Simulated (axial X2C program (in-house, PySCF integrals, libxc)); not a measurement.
# Photoelectron levels of RfP⁻ by EOM-IP-CCSD

Calculated with an axial X2C code built on PySCF integrals: two-component X2C with atomic mean-field Coulomb and Gaunt terms, Gaussian nuclei, basis Rf dyall-acv3z, P dyall-av3z with contracted cores.

R = 2.277 Å (near the PBE0 minimum at charge -1 of the determinant lowest at the starting distance; the state shown can have its own minimum elsewhere).

Hartree–Fock spinors of RfP⁻ (one of each Kramers pair; a window near the gap, which can cut inner shells):

```tsv
ω	occupied	ε (eV)	character
1/2	yes	-22.59	100% Rf f
1/2	yes	-13.15	60% P s, 13% Rf d, 11% Rf p
1/2	yes	-4.16	47% P p, 35% Rf s, 8% Rf p
1/2	yes	-2.49	48% P p, 25% Rf d, 14% Rf p
3/2	yes	-2.21	54% P p, 32% Rf d, 6% Rf p
1/2	yes	-1.90	32% P p, 30% Rf d, 22% Rf s
1/2	no	2.03	93% Rf p, 3% Rf d, 3% Rf s
3/2	no	2.14	95% Rf p, 4% Rf d
1/2	no	2.14	95% Rf p, 5% Rf d
1/2	no	3.05	92% Rf d, 3% Rf p, 2% P p
1/2	no	3.07	90% Rf d, 6% Rf p, 3% P p
3/2	no	3.07	91% Rf d, 5% Rf p, 3% P p
```

Vertical detachment energies of RfP⁻ to the states of RfP:

```tsv
Ω of RfP	vertical detachment energy (eV)	above lowest (cm⁻¹)	ionised spinor	one-hole weight
1/2	1.761	0	30% P pσ, 24% Rf dσ, 17% Rf sσ	0.93
3/2	2.160	3210	54% P pπ, 32% Rf dπ, 6% Rf pπ	0.92
1/2	2.400	5152	46% P pπ, 23% Rf dπ, 11% Rf pπ	0.92
1/2	3.842	16782	43% Rf sσ, 37% P pσ, 11% Rf pσ	0.91
```

(1) How far does the lowest EOM-IP-CCSD energy lie from the Koopmans value −ε of the highest filled spinor?

(2) What is the splitting of the first π pair in the table, and is it regular or inverted?

This point took 18 s on 1 thread of Intel(R) Xeon(R) 6975P-C (Granite Rapids), with other jobs on the host.

Reference electrons by ω block (each with its −ω partner): 1/2: 34, 3/2: 17, 5/2: 7, 7/2: 2. 18 electrons of RfP⁻ correlated (inner shells frozen), 84 natural virtual spinors (a truncated set); levels can be off by some tenths of an eV. Roots sought by Ω: (1/2: 4, 3/2: 3, 5/2: 1); rows need 60 % one-particle weight and stop where some Ω has no more roots. Missing are any skipped roots, higher Ω and states of a further excitation; these come out far too high here and may in truth be low or lowest. T1 of the reference 0.037 (Lee–Taylor). Number of frozen shells: Rf 5 s, 4 p, 3 d, 2 f; P 2 s, 1 p. Large amplitudes in the reference (orbital relaxation or multireference character) lower the reliability.

Answers

(1) 1.761 eV against 1.90 eV, a shift of -0.14 eV: relaxation of the final state lowers the energy and the loss of correlation raises it.

(2) E(3/2) − E(1/2) = 3210 − 5152 = -1942 cm⁻¹ at EOM-IP-CCSD: inverted, Ω = 3/2 lower. Splittings at this level can be off by ten to twenty per cent.
